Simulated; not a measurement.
# Nudged elastic band run: C₂H₄FNSi

input.yaml

```yaml
crystal:
  periodic: [false, false, false]
  atoms:
    - { symbol: F, position_ang: [-1.769354, -0.312965, 1.576259] }
    - { symbol: Si, position_ang: [-0.593288, 0.408029, 0.673093] }
    - { symbol: C, position_ang: [1.160208, -0.260763, 0.63834] }
    - { symbol: "N", position_ang: [1.173914, -0.451403, -0.638585] }
    - { symbol: C, position_ang: [-0.22798, -0.211026, -1.083891] }
    - { symbol: H, position_ang: [-0.748905, 1.881389, 0.898599] }
    - { symbol: H, position_ang: [2.06734, -0.407527, 1.239018] }
    - { symbol: H, position_ang: [-0.697195, -1.163525, -1.373752] }
    - { symbol: H, position_ang: [-0.27624, 0.47159, -1.946281] }
basis:
  gaussian: { orbitals: cc-pVDZ }
hamiltonian:
  xc: pbe0
neb:
  order_check: false
  images: 5
  f_tol: 0.05
  max_iterations: 60
  final_atoms:
    - { symbol: F, position_ang: [-1.82509944, -0.28709841, 1.49506605] }
    - { symbol: Si, position_ang: [-1.65586263, 0.91489623, 0.33531505] }
    - { symbol: C, position_ang: [1.2981334, -0.04727993, 0.58465364] }
    - { symbol: "N", position_ang: [0.27973544, 0.47810339, 0.0332125] }
    - { symbol: C, position_ang: [-0.53973304, -0.04795849, -1.00426664] }
    - { symbol: H, position_ang: [1.81897028, -0.9047585, 0.1327027] }
    - { symbol: H, position_ang: [1.66370041, 0.36311232, 1.53192279] }
    - { symbol: H, position_ang: [-0.41741667, -1.11567137, -1.23293607] }
    - { symbol: H, position_ang: [-0.53392774, 0.60045376, -1.89287003] }
  initial_path:
    images:
      - { positions_ang: [[-1.769354, -0.312965, 1.576259], [-0.593288, 0.408029, 0.673093], [1.160208, -0.260763, 0.63834], [1.173914, -0.451403, -0.638585], [-0.22798, -0.211026, -1.083891], [-0.748905, 1.881389, 0.898599], [2.06734, -0.407527, 1.239018], [-0.697195, -1.163525, -1.373752], [-0.27624, 0.47159, -1.946281]] }
      - { positions_ang: [[-1.75542187, -0.34169125, 1.52033332], [-0.66111685, 0.44646543, 0.61548891], [1.0709255, -0.16257394, 0.62115776], [1.16488128, -0.44326956, -0.62268684], [-0.25555633, -0.22749765, -1.09574342], [-0.40940354, 1.63489176, 0.96502717], [1.94970754, -0.23652306, 1.28988346], [-0.71844207, -1.16991628, -1.36581063], [-0.29707366, 0.45391355, -1.94484972]] }
      - { positions_ang: [[-1.74148975, -0.3704175, 1.46440765], [-0.72894571, 0.48490186, 0.55788481], [0.98164301, -0.06438489, 0.60397552], [1.15584857, -0.43513611, -0.60678869], [-0.28313266, -0.2439693, -1.10759585], [-0.06990208, 1.38839451, 1.03145534], [1.83207507, -0.06551912, 1.34074893], [-0.73968913, -1.17630755, -1.35786927], [-0.31790732, 0.43623711, -1.94341845]] }
      - { positions_ang: [[-1.72755762, -0.39914375, 1.40848197], [-0.79677456, 0.52333828, 0.50028072], [0.89236051, 0.03380417, 0.58679328], [1.14681585, -0.42700267, -0.59089053], [-0.310709, -0.26044095, -1.11944827], [0.26959939, 1.14189727, 1.09788352], [1.71444261, 0.10548483, 1.39161439], [-0.7609362, -1.18269883, -1.3499279], [-0.33874098, 0.41856066, -1.94198717]] }
      - { positions_ang: [[-1.76007156, -0.3617953, 1.43734333], [-1.08313725, 0.6538576, 0.44529216], [1.02761814, 0.00677613, 0.58608007], [0.85778905, -0.12530065, -0.38285619], [-0.38705034, -0.18961346, -1.08105439], [0.78605635, 0.45967868, 0.77615658], [1.69752854, 0.19136066, 1.43838386], [-0.64642969, -1.16035634, -1.31093063], [-0.40380324, 0.47919169, -1.92561479]] }
      - { positions_ang: [[-1.7925855, -0.32444686, 1.46620469], [-1.36949994, 0.78437692, 0.39030361], [1.16287577, -0.0202519, 0.58536685], [0.56876224, 0.17640137, -0.17482184], [-0.46339169, -0.11878598, -1.04266051], [1.30251331, -0.22253991, 0.45442964], [1.68061448, 0.27723649, 1.48515332], [-0.53192318, -1.13801386, -1.27193335], [-0.46886549, 0.53982272, -1.90924241]] }
      - { positions_ang: [[-1.82509944, -0.28709841, 1.49506605], [-1.65586263, 0.91489623, 0.33531505], [1.2981334, -0.04727993, 0.58465364], [0.27973544, 0.47810339, 0.0332125], [-0.53973304, -0.04795849, -1.00426664], [1.81897028, -0.9047585, 0.1327027], [1.66370041, 0.36311232, 1.53192279], [-0.41741667, -1.11567137, -1.23293607], [-0.53392774, 0.60045376, -1.89287003]] }
```

Command:

```bash
$ dft run input.yaml --threads 2 --pin off --max-ram 3072MiB --backend cpu --events-out ev --progress --plain --runs-dir out
```

Output, in part (warnings, iteration lines, the closing report on the highest movable image, with atoms numbered from 0):

```
NEB end point (image 0): max|allowed force component| = 1.010e-2 eV/Å (the criterion of neb.relax_end_points is 1.000e-2)
NEB end point (image 6): max|allowed force component| = 1.604e-2 eV/Å (the criterion of neb.relax_end_points is 1.000e-2)
NEB iter   1: max|band force component| = 5.290e2 eV/Å  barrier→ = 119.3266 eV  barrier← = 118.8133 eV  Δτ_max = 0.2000 Å  (196 SCF iters)
NEB iter   2: max|band force component| = 1.283e2 eV/Å  barrier→ = 46.6514 eV  barrier← = 46.1381 eV  Δτ_max = 0.2000 Å  (171 SCF iters)
NEB iter   3: max|band force component| = 1.033e2 eV/Å  barrier→ = 27.4835 eV  barrier← = 26.9702 eV  Δτ_max = 0.2000 Å  (178 SCF iters)
NEB iter   4: max|band force component| = 6.773e1 eV/Å  barrier→ = 16.5561 eV  barrier← = 16.0428 eV  Δτ_max = 0.1996 Å  (172 SCF iters)
NEB iter   5: max|band force component| = 3.242e1 eV/Å  barrier→ = 8.5924 eV  barrier← = 8.0791 eV  Δτ_max = 0.1893 Å  (171 SCF iters)
NEB iter   6: max|band force component| = 1.951e1 eV/Å  barrier→ = 5.1357 eV  barrier← = 4.6224 eV  Δτ_max = 0.1874 Å  (173 SCF iters)
NEB iter   7: max|band force component| = 1.504e1 eV/Å  barrier→ = 3.8137 eV  barrier← = 3.3004 eV  Δτ_max = 0.1033 Å  (174 SCF iters)
NEB iter   8: max|band force component| = 8.049e0 eV/Å  barrier→ = 2.6595 eV  barrier← = 2.1462 eV  Δτ_max = 0.2000 Å  (162 SCF iters)
NEB iter   9: max|band force component| = 3.309e0 eV/Å  barrier→ = 2.8961 eV  barrier← = 2.3828 eV  Δτ_max = 0.2000 Å  (171 SCF iters)
NEB iter  10: max|band force component| = 2.764e0 eV/Å  barrier→ = 2.6684 eV  barrier← = 2.1551 eV  Δτ_max = 0.1999 Å  (166 SCF iters)
NEB iter  11: max|band force component| = 2.235e0 eV/Å  barrier→ = 2.3397 eV  barrier← = 1.8264 eV  Δτ_max = 0.1986 Å  (177 SCF iters)
NEB iter  12: max|band force component| = 3.019e0 eV/Å  barrier→ = 2.0206 eV  barrier← = 1.5072 eV  Δτ_max = 0.1006 Å  (167 SCF iters)
NEB iter  13: max|band force component| = 1.405e0 eV/Å  barrier→ = 1.5960 eV  barrier← = 1.0827 eV  Δτ_max = 0.1752 Å  (161 SCF iters)
NEB iter  14: max|band force component| = 8.626e-1 eV/Å  barrier→ = 1.4798 eV  barrier← = 0.9664 eV  Δτ_max = 0.0868 Å  (161 SCF iters)
NEB iter  15: max|band force component| = 2.035e0 eV/Å  barrier→ = 1.4715 eV  barrier← = 0.9582 eV  CI = image 1  Δτ_max = 0.1979 Å  (162 SCF iters)
NEB iter  16: max|band force component| = 2.101e0 eV/Å  barrier→ = 1.9296 eV  barrier← = 1.4163 eV  CI = image 1  Δτ_max = 0.1986 Å  (161 SCF iters)
NEB iter  17: max|band force component| = 1.937e0 eV/Å  barrier→ = 2.4409 eV  barrier← = 1.9276 eV  CI = image 1  Δτ_max = 0.2000 Å  (162 SCF iters)
NEB iter  18: max|band force component| = 1.115e0 eV/Å  barrier→ = 2.7173 eV  barrier← = 2.2040 eV  CI = image 1  Δτ_max = 0.1546 Å  (160 SCF iters)
NEB iter  19: max|band force component| = 7.350e-1 eV/Å  barrier→ = 2.7541 eV  barrier← = 2.2408 eV  CI = image 1  Δτ_max = 0.1399 Å  (156 SCF iters)
NEB iter  20: max|band force component| = 2.093e0 eV/Å  barrier→ = 2.9533 eV  barrier← = 2.4400 eV  CI = image 1  Δτ_max = 0.0693 Å  (166 SCF iters)
NEB iter  21: max|band force component| = 1.150e0 eV/Å  barrier→ = 2.8387 eV  barrier← = 2.3254 eV  CI = image 1  Δτ_max = 0.1409 Å  (150 SCF iters)
NEB iter  22: max|band force component| = 6.250e-1 eV/Å  barrier→ = 2.8197 eV  barrier← = 2.3064 eV  CI = image 1  Δτ_max = 0.1993 Å  (163 SCF iters)
NEB iter  23: max|band force component| = 8.406e-1 eV/Å  barrier→ = 2.7944 eV  barrier← = 2.2810 eV  CI = image 1  Δτ_max = 0.1004 Å  (157 SCF iters)
NEB iter  24: max|band force component| = 3.467e-1 eV/Å  barrier→ = 2.7739 eV  barrier← = 2.2606 eV  CI = image 1  Δτ_max = 0.0680 Å  (162 SCF iters)
NEB iter  25: max|band force component| = 5.805e-1 eV/Å  barrier→ = 2.7358 eV  barrier← = 2.2225 eV  CI = image 1  Δτ_max = 0.0338 Å  (160 SCF iters)
NEB iter  26: max|band force component| = 5.743e-1 eV/Å  barrier→ = 2.7198 eV  barrier← = 2.2064 eV  CI = image 1  Δτ_max = 0.0675 Å  (159 SCF iters)
NEB iter  27: max|band force component| = 4.842e-1 eV/Å  barrier→ = 2.7119 eV  barrier← = 2.1986 eV  CI = image 1  Δτ_max = 0.1347 Å  (163 SCF iters)
NEB iter  28: max|band force component| = 4.113e-1 eV/Å  barrier→ = 2.7225 eV  barrier← = 2.2092 eV  CI = image 1  Δτ_max = 0.0477 Å  (163 SCF iters)
NEB iter  29: max|band force component| = 1.775e-1 eV/Å  barrier→ = 2.7164 eV  barrier← = 2.2031 eV  CI = image 1  Δτ_max = 0.0297 Å  (153 SCF iters)
NEB iter  30: max|band force component| = 9.442e-2 eV/Å  barrier→ = 2.7128 eV  barrier← = 2.1994 eV  CI = image 1  Δτ_max = 0.0354 Å  (162 SCF iters)
NEB iter  31: max|band force component| = 6.108e-2 eV/Å  barrier→ = 2.7124 eV  barrier← = 2.1991 eV  CI = image 1  Δτ_max = 0.0119 Å  (160 SCF iters)
NEB iter  32: max|band force component| = 7.527e-2 eV/Å  barrier→ = 2.7114 eV  barrier← = 2.1981 eV  CI = image 1  Δτ_max = 0.0115 Å  (138 SCF iters)
NEB iter  33: max|band force component| = 4.903e-2 eV/Å  barrier→ = 2.7112 eV  barrier← = 2.1979 eV  CI = image 1  Δτ_max = 0.0000 Å  (279 SCF iters)
Total energy: -14210.90863429 eV, -522.2412598104 hartree
Atom 0 at    -1.991510    -0.455120     1.404685 Å, force     0.000631     0.002983    -0.002911 eV/Å
Atom 1 at    -1.052625     0.596634     0.526275 Å, force    -0.006018    -0.003546    -0.001204 eV/Å
Atom 2 at     0.943525    -0.023416     0.651418 Å, force     0.029074    -0.037372    -0.049318 eV/Å
Atom 3 at     1.120449    -0.024597    -0.672234 Å, force     0.023946    -0.006801     0.035762 eV/Å
Atom 4 at    -0.189910    -0.159799    -1.141393 Å, force    -0.039611     0.005412     0.003231 eV/Å
Atom 5 at     0.444729     1.063854     1.034975 Å, force    -0.011701     0.038545     0.017255 eV/Å
Atom 6 at     1.815120    -0.098547     1.318895 Å, force    -0.004049     0.004691     0.004082 eV/Å
Atom 7 at    -0.597661    -1.169107    -0.990800 Å, force     0.006325    -0.004811    -0.006114 eV/Å
Atom 8 at    -0.403617     0.223895    -2.149021 Å, force     0.001402     0.000898    -0.000784 eV/Å
Dipole moment:     0.024197     0.032130    -0.074660 e Å
```

The forces met the threshold. Neighbouring images differ by up to 2.7 eV, so the band resolves the path poorly. A vibrational analysis at the climbing image gives one clearly imaginary mode, 587i cm⁻¹: a first-order saddle point. The orbitals stay closed-shell, which can raise the energy where a bond breaks towards radicals; this wasn't checked here.

Final band (atoms are numbered from 1 in the order of the input):

```csv
image,path coordinate (Å),energy (eV),Si2–C3 (Å),Si2–H6 (Å),C3–H6 (Å)
0,0.00,0.00,1.88,1.50,2.88
1,1.79,2.71,2.09,1.65,1.26
2,2.74,1.17,2.79,2.15,1.12
3,3.68,0.95,2.88,2.48,1.11
4,4.62,0.77,2.77,2.86,1.10
5,5.57,0.67,3.03,3.55,1.10
6,6.51,0.51,3.12,3.93,1.10
```

Time of the run: 5.1 min on 2 threads of Intel(R) Xeon(R) Platinum 8375C CPU @ 2.90GHz (Ice Lake), on a shared host, peak memory 0.21 GiB.
